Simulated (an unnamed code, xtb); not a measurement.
Molecule: BiH5 (charge 0, singlet). SMILES: [BiH5]

Atoms: Bi1, H2, H3, H4, H5, H6. Bonds: Bi1-H2, Bi1-H3, Bi1-H4, Bi1-H5, Bi1-H6.

Optimised bond lengths (Å) and angles (degrees) at several levels: GFN-FF with xtb; HF/def2-TZVP with the unnamed code; SVWN5/def2-TZVP with the unnamed code; PBE/def2-TZVP with the unnamed code; B3LYP-D3(BJ)/def2-TZVP with the unnamed code; wB97X-V/def2-TZVP with the unnamed code; MP2/def2-TZVP with the unnamed code.

```
coordinate  GFN-FF  HF/def2-TZVP  SVWN5/def2-TZVP  PBE/def2-TZVP  B3LYP-D3(BJ)/def2-TZVP  wB97X-V/def2-TZVP  MP2/def2-TZVP
----------  ------  ------------  ---------------  -------------  ----------------------  -----------------  -------------
Bi1-H2       1.820         1.850            1.871              …                   1.866              1.849          1.849
Bi1-H4       1.823         1.761            1.805              …                   1.799              1.774          1.779
H2-Bi1-H3    180.0         180.0            180.0          180.0                   180.0              180.0          180.0
H2-Bi1-H4     90.0          90.0             90.0           90.0                    90.0               90.0           90.0
```

Fill in the missing entries.


- Bi1-H2, PBE/def2-TZVP: 1.877
- Bi1-H4, PBE/def2-TZVP: 1.815
